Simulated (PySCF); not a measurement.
Isomers of C4H10O3S, from PBE0-D3(BJ)/def2-SVP geometry optimisation, gas phase (PySCF). One conformer each, no zero-point energy, no frequencies.

Task: Which isomer lies lower at this level?
A. `[CH3:1][C:2]([CH3:3])([CH3:4])[S:5](=[O:6])(=[O:7])[OH:8]` with C2–S5–O8–H 112°: A = 2345, B = 1583, C = 1567 MHz, dipole 3.86 D
B. `[CH3:1][CH2:2][CH2:3][O:4][S:5]([CH3:6])(=[O:7])=[O:8]` with C1–C2–C3–O4 -54°, C2–C3–O4–S5 -67°, C3–O4–S5–C6 -154°: A = 3134, B = 1216, C = 1144 MHz, dipole 2.89 D

Result: A. That is `CC(C)(C)S(=O)(=O)O`, 11.4 kcal/mol below the other.

```csv
SMILES,mapped SMILES,E (Eh),relative (kcal/mol),relative (kJ/mol),dipole (D)
CC(C)(C)S(=O)(=O)O,[CH3:1][C:2]([CH3:3])([CH3:4])[S:5](=[O:6])(=[O:7])[OH:8],-781.30011,0.0,0.0,3.86
CCCOS(C)(=O)=O,[CH3:1][CH2:2][CH2:3][O:4][S:5]([CH3:6])(=[O:7])=[O:8],-781.28190,11.4,47.8,2.89
```

As drawn, the lower has an O–H bond, which the higher lacks.

Time and hardware: of two timed runs behind this (PBE0-D3(BJ)/def2-SVP geometry optimisation; inputs of 18 atoms), the shorter needed 94 s of wall time and the longer 3.2 min, on one thread (processor not recorded).
